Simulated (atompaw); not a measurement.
## Pseudopotential generation for berkelium: PAW (atompaw), PBE, scalar-relativistic.

berkelium (Bk), PAW, made with atompaw 4.2.0.5 (PBE, scalar-relativistic). Core [Xe] 4f14 5d10, reference 5f9 6s2 6p6 6d0 7s2 7p0. Waves: 6s (bound): rc 2.30 bohr; 7s (bound): rc 2.25 bohr; 6p (bound): rc 2.70 bohr; 7p (bound, empty): rc 3.00 bohr; 6d (bound, empty): rc 3.00 bohr; 6d channel at 1.35 Ry: rc 3.00 bohr; 5f (bound): rc 1.50 bohr; 5f channel at 0.45 Ry: rc 1.50 bohr. Local part: troulliermartins scheme with l = 4 at 0 Ry, radius 2.30 bohr. Core correction: smooth core density matched at 2.85 bohr. Augmentation charge: sinc compensation charge, radius 2.70 bohr; PAW radius 3.00 bohr; waves and projectors: custom polynom2 7 10 vanderbiltortho.

All-electron outer shells of the reference configuration (PBE, scalar-relativistic, ld1.x):

| shell | level (eV) | outermost node (bohr) | outermost maximum (bohr) |
| --- | --- | --- | --- |
| 5p | -252.34 | 0.37 | 0.64 |
| 5d | -121.38 | 0.39 | 0.71 |
| 6s | -54.46 | 0.70 | 1.21 |
| 6p | -23.74 | 0.80 | 1.47 |
| 7s | -3.94 | 1.59 | 3.32 |
| 5f | -3.58 | 0.39 | 0.89 |
| 6d | -0.90 | 0.96 | 2.43 |
| 7p | -0.89 | 2.08 | 5.14 |

(1) Estimate the cutoffs (Ry, on a coarse ladder) from which the occupation-weighted sum of valence levels, in a spherical-Bessel basis at the reference potential, stays within 10 and 1 mRy of its value at 400 Ry.

(2) Does the potential have ghost states?

(3) Is the overlap operator S = 1 + Σ q|β⟩⟨β| positive definite (Bessel basis up to 400 Ry)?

(4) Which valence shell sets the plane-wave cutoff?

## Answers

(1) over 300 Ry and over 300 Ry.

(2) No extra level below or beside the all-electron valence levels (s, p, d, f tested).

(3) Yes: its lowest eigenvalue is 0.64 (s channel).

(4) 5f: its level needs over 300 Ry to come within 1 mRy, against 35 Ry for 6p.

Time and hardware: the atompaw run behind this took 11 s on one thread (processor not recorded).
